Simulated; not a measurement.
The numbers below are computed, except where a source is named.
The palladium ion Pd3+, configuration [Ar] 3d10 4s2 4p4 4d7 4f2 (not the ground configuration).

Code: a radial shooting solver on a logarithmic mesh with Libxc functionals. Model: Dirac Kohn-Sham, PBE, spin-unpolarised, spherical densities, finite nucleus; open shells are shared between the two j in proportion to 2j + 1; Fermi nuclear charge, rms radius 4.5318 fm.

Energy parts (eV):
| part | energy |
|---|---|
| total | -137090.933 |
| kinetic | 143193.573 |
| electron-nucleus | -329806.262 |
| Hartree | 53379.068 |
| exchange-correlation | -3857.311 |

Orbitals (lengths in bohr, moments of r in powers of bohr; r(max) is where P^2 peaks):
| orbital | occ. | eigenvalue (eV) | <r^4> | <r^2> | <r> | r(max) | small-component weight |
|---|---|---|---|---|---|---|---|
| 1s1/2 | 2 | -24218.54 | 4.883e-06 | 0.001371 | 0.03185 | 0.02065 | 2.83e-02 |
| 2s1/2 | 2 | -3590.172 | 0.0008731 | 0.02250 | 0.1380 | 0.1169 | 5.91e-03 |
| 2p1/2 | 2 | -3335.114 | 0.0005707 | 0.01684 | 0.1171 | 0.09050 | 5.92e-03 |
| 2p3/2 | 4 | -3175.641 | 0.0006538 | 0.01818 | 0.1221 | 0.09466 | 5.70e-03 |
| 3s1/2 | 2 | -698.8793 | 0.04142 | 0.1642 | 0.3787 | 0.3418 | 1.65e-03 |
| 3p1/2 | 2 | -598.1445 | 0.04129 | 0.1599 | 0.3708 | 0.3283 | 1.60e-03 |
| 3p3/2 | 4 | -570.2943 | 0.04604 | 0.1691 | 0.3815 | 0.3381 | 1.53e-03 |
| 3d3/2 | 4 | -391.9350 | 0.04248 | 0.1503 | 0.3549 | 0.2805 | 1.42e-03 |
| 3d5/2 | 6 | -386.3741 | 0.04397 | 0.1531 | 0.3583 | 0.2833 | 1.40e-03 |
| 4s1/2 | 2 | -143.0261 | 1.365 | 0.9613 | 0.9226 | 0.8429 | 4.31e-04 |
| 4p1/2 | 1.33333 | -110.9407 | 1.822 | 1.093 | 0.9797 | 0.8791 | 3.82e-04 |
| 4p3/2 | 2.66667 | -106.0682 | 2.022 | 1.152 | 1.006 | 0.9021 | 3.66e-04 |
| 4d3/2 | 2.8 | -55.8880 | 4.788 | 1.683 | 1.201 | 1.013 | 2.58e-04 |
| 4d5/2 | 4.2 | -55.2056 | 4.952 | 1.712 | 1.212 | 1.022 | 2.54e-04 |
| 4f5/2 | 0.857143 | -13.9521 | 198.6 | 10.36 | 2.926 | 2.400 | 4.61e-05 |
| 4f7/2 | 1.14286 | -13.9423 | 199.4 | 10.38 | 2.930 | 2.406 | 4.59e-05 |

The highest occupied level is 4f7/2 at -13.942 eV. Summed over all electrons, <r^2> = 42.10 bohr^2, which gives a Langevin (diamagnetic) susceptibility term of -33.3 x 10^-6 cm^3/mol. The density falls to 0.001 e/bohr^3 at r = 4.47 bohr.

The calculation behind this took 0.13 s (wall time) on one thread (processor not recorded).
